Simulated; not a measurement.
Species: Pa+. Configuration: [Rn] 5f2 7s2.

Calculated with a radial shooting solver on a logarithmic mesh with Libxc functionals: non-relativistic Kohn-Sham, LDA (Slater exchange, VWN5 correlation), spin-polarised, spherical densities, point nucleus; open shells are filled with parallel spins first (spin-orbit coupling, left out, can overturn this in heavy ions); relativity is left out, which matters for an element this heavy.

Energy parts (eV):
part                       energy
total                  -680313.21
kinetic                 680120.90
electron-nucleus      -1613501.70
Hartree                 264421.87
exchange-correlation    -11354.28

Orbitals (lengths in bohr, moments of r in powers of bohr; <r^-3> diverges for s and p1/2):
orbital,occ.,eigenvalue (eV),<r^-3>,<r^4>,<r^2>
1s down,1,-98141.17,-,3.432e-07,0.0003692
1s up,1,-98141.17,-,3.432e-07,0.0003692
2s up,1,-16984.26,-,0.00005380,0.005675
2s down,1,-16984.24,-,0.00005380,0.005675
2p up,3,-16429.14,27170,0.00003335,0.004167
2p down,3,-16429.13,27170,0.00003335,0.004167
3s up,1,-4265.631,-,0.001739,0.03428
3s down,1,-4265.403,-,0.001739,0.03428
3p up,3,-3994.025,6132,0.001510,0.03128
3p down,3,-3993.814,6132,0.001509,0.03128
3d up,5,-3485.032,1114,0.0009664,0.02369
3d down,5,-3484.872,1114,0.0009663,0.02369
4s up,1,-1070.894,-,0.03414,0.1551
4s down,1,-1070.768,-,0.03413,0.1551
4p up,3,-946.2261,1570,0.03523,0.1559
4p down,3,-946.0947,1570,0.03522,0.1559
4d up,5,-713.5832,261.1,0.03699,0.1554
4d down,5,-713.4354,261.1,0.03697,0.1553
4f up,7,-391.7709,66.40,0.03903,0.1483
4f down,7,-391.5648,66.40,0.03897,0.1482
5s up,1,-238.5636,-,0.6176,0.6640
5s down,1,-237.6635,-,0.6154,0.6628
5p up,3,-190.8732,368.7,0.7563,0.7281
5p down,3,-189.9149,369.9,0.7534,0.7266
5d up,5,-107.9400,50.33,1.283,0.9232
5d down,5,-106.8648,50.55,1.280,0.9213
6s up,1,-43.1285,-,15.03,3.243
6s down,1,-42.2485,-,15.39,3.278
6p up,3,-29.6440,61.87,24.65,4.091
6p down,3,-28.9180,60.40,25.51,4.155
5f up,2,-16.8834,6.084,9.595,2.191
5f down,0,-15.7989,6.026,10.31,2.247
7s up,1,-8.9310,-,516.9,19.03
7s down,1,-8.8213,-,533.7,19.34

The highest occupied level is 7s down at -8.821 eV. The configuration is held as typed, so some empty levels lie below it. The density falls to 0.001 e/bohr^3 at r = 5.29 bohr. Virial ratio -V/T = 2.00028. Summed over all electrons, <r^2> = 94.33 bohr^2, which gives a Langevin (diamagnetic) susceptibility term of -74.7 x 10^-6 cm^3/mol. Spin moment in Bohr magnetons: 2. For comparison, the ionisation energy in NIST's Atomic Spectra Database is 11.9 eV (semi-empirical). In exact Kohn-Sham theory the highest level is minus the ionisation energy, but local and semilocal functionals leave it too shallow, through self-interaction and a potential that decays too fast; potentials with the right tail come closer. The electron density at the nucleus is 5.43e+05 e/bohr^3. The spin density at the nucleus is 0.069 e/bohr^3 (1s 0.002, 2s -0.099, 3s -0.186, 4s -0.001, 5s -1.212, 6s 1.320, 7s 0.245).

The run behind this took 0.24 s (wall time) on one thread (processor not recorded).
